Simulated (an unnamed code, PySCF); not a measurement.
Ways to break one bond of C[SiH2]O[SiH2]C:

A. C[SiH2]O[SiH2]C -> C[SiH2]O[SiH2] + [CH3] (CH3)
B. C[SiH2]O[SiH2]C → [CH2][SiH2]O[SiH2]C + H atom
C. C[SiH2]O[SiH2]C → C[SiH2] + C[SiH2][O]

Quantity: bond dissociation energy (enthalpy at 298 K, with B3LYP-D3(BJ) rigid-rotor harmonic-oscillator terms from PySCF), kcal/mol. Structures are relaxed separately at B3LYP-D3(BJ)/def2-TZVP in the unnamed code, one conformer each, not searched for the lowest. Correlated levels leave the core frozen unless marked. UHF or UKS for open shells. No spin-orbit coupling. Non-relativistic. CBS(X,Y): correlation extrapolated as X^-3; Hartree-Fock from the larger set. The bracket is a focal-point correction in the basis named.

```tsv
	PBE0/def2-TZVPD (unnamed code)	r2SCAN0/def2-TZVPD (unnamed code)	B2GP-PLYP-D3(BJ)/def2-TZVPD (unnamed code + dftd3)	RI-MP2/CBS(cc-pV(T+d)Z,cc-pV(Q+d)Z)+[CCSD(T)-MP2]/cc-pV(T+d)Z (unnamed code)
A	87.8	85.0	90.3	…
B	98.1	96.6	99.4	…
C	123.1	123.5	132.4	…
```

**Question.** Some entries are withheld; supply them.

**Answer.** 
- A, RI-MP2/CBS(cc-pV(T+d)Z,cc-pV(Q+d)Z)+[CCSD(T)-MP2]/cc-pV(T+d)Z (unnamed code): 93.2
- B, RI-MP2/CBS(cc-pV(T+d)Z,cc-pV(Q+d)Z)+[CCSD(T)-MP2]/cc-pV(T+d)Z (unnamed code): 102.3
- C, RI-MP2/CBS(cc-pV(T+d)Z,cc-pV(Q+d)Z)+[CCSD(T)-MP2]/cc-pV(T+d)Z (unnamed code): 134.3
